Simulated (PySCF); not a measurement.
Here is a job for PySCF.
```python
from pyscf import gto, scf

mol = gto.M(
    atom='''
B     0.26287387    0.21002801    0.28989185
C     0.48954750    1.55100123    0.97286398
H     1.32346785    1.55972458    1.72917874
H    -0.37061691    1.92621078    1.46317497
H     0.83471395    2.33698364    0.20698175
C    -0.81510036    0.07377747   -0.81502559
C    -1.65872897    1.16479650   -1.26826092
H    -1.55818877   -0.82284863   -0.52050279
H    -0.38046012   -0.43854050   -1.71596756
H    -1.00968765    2.05167219   -1.63449819
H    -2.19984360    1.58203518   -0.42056348
H    -2.36122852    0.97000438   -2.00582066
O     0.97817545   -0.80871520    0.70432777
C     0.97613498   -2.11895596    0.21333386
H     1.15411683   -2.18256158   -0.80947621
H     1.72998415   -2.76886138    0.78344083
H    -0.07095685   -2.60234553    0.44227758
''',
    basis='sto-3g',
    verbose=4,
)

mf = scf.RHF(mol)
mf.kernel()
g = mf.nuc_grad_method()
grad = g.kernel()
```

### Question
What does this run give for the Mulliken (on the basis functions themselves) charges in atom order, number of basis functions, nuclear repulsion energy, total energy, HOMO energy?

### Answer

The Mulliken (on the basis functions themselves) charges in atom order comes out as B1 0.46, C2 -0.29, H3 0.04, H4 0.06, H5 0.04, C6 -0.20, C7 -0.18, H8 0.02, H9 0.04, H10 0.04, H11 0.05, H12 0.07, O13 -0.32, C14 -0.02, H15 0.08, H16 0.07, H17 0.05 and the number of basis functions is 41. The nuclear repulsion energy comes out as 236.1482 Eh and the total energy comes out as -254.2794 Eh. The HOMO energy is -9.32 eV.
